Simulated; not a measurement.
An input meant for (I2In-mu-Cl)2 (In2I4Cl2) (charge 0, triplet; atoms displaced at random, 0.03 Å in each coordinate).

```yaml
crystal:
  periodic: [false, false, false]
  atoms:
    - {symbol: In, position_ang: [1.765182, 0.225876, 0.490987]}
    - {symbol: I, position_ang: [2.943483, -1.999512, 1.534909]}
    - {symbol: I, position_ang: [2.898561, 2.628566, 0.018261]}
    - {symbol: Cl, position_ang: [-0.424148, 0.466379, 1.644576]}
    - {symbol: In, position_ang: [-1.784010, -0.161358, -0.487789]}
    - {symbol: I, position_ang: [-2.874332, -2.594497, -0.028256]}
    - {symbol: I, position_ang: [-2.946160, 1.972042, -1.565416]}
    - {symbol: Cl, position_ang: [0.478897, -0.534175, -1.604724]}
basis:
  gaussian: {orbitals: def2-TZVP, final_grid: {core_spheres: 8, valence_spheres: 7, degree: 23}}
magnetization: {spin_polarized: true, initial_magnetization: 2}
hamiltonian: {xc: {name: HF}}
correlation: {method: mp2, frozen_orbitals: {In: 9}}
scf: {lower_state_search: full}
output: {forces: true}
```

```sh
$ dft run in.yaml --threads 4 --pin off --events-out ev --progress --plain --max-ram 6963MiB
```

Output, abridged:

```
Functional definition: HF
Error: "frozen_orbitals" has no count for I
```

In this input frozen orbitals are typed for one element alone, and the program wants a count for each (the count typed has to fit that element's core, too). The input was rejected before any iteration.

Cost: the calculation behind this (8 atoms in its input) lasted 0.05 s of wall time on 4 threads of Arm Neoverse V2. The host was shared with other jobs. The program was a development build.
